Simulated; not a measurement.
Coupled-cluster diagnostics for Cr(NH)2Cl2 (CrN₂Cl₂H₂).

Geometry of the singlet (PBE0-D4/def2-SVP):

```xyz
7

Cr   -0.1984    0.1803    0.3905
N    -0.9699   -0.4058   -0.8487
H    -0.9462   -0.8367   -1.7766
N     1.3450    0.0648    0.1095
H     2.1079   -0.2153   -0.5124
Cl   -0.6504   -1.0499    2.0887
Cl   -0.6881    2.2628    0.5489
```

Correlated methods freeze 17 core orbitals; core or outer-core shells of Cr are correlated, in sets that lack core-valence functions. The geometry of the singlet was relaxed on an unsound state (restricted singlet, unstable towards broken spin symmetry at other levels and untested here).

Question: Estimate the CCSD(T) correlation energy, the shares of MP2 and (T), T1 and the reference's ⟨S²⟩ for: charge 0, singlet, own geometry in def2-TZVP; and the rough time on 4 threads of Arm Neoverse V1 on a shared host.

Answer: 
| state | basis | correlation (eV) | MP2 share (%) | (T) share (%) | T1 | ⟨S²⟩ (pure) | wall time | remarks |
| --- | --- | --- | --- | --- | --- | --- | --- | --- |
| charge 0, singlet, own geometry | def2-TZVP | -42.505 | 104.5 | 7.4 | 0.042 | 0.00 (0.00) | 2.5 min | flagged by the program, restricted SCF unstable |
Customary marks for T1 are 0.02 (closed shells), 0.045 (open shells) and about 0.05 (3d metals). T1 exceeds 0.02 in 1 of 1 rows and 0.045 in 0; the higher it lies, the less the single-reference result can be trusted.
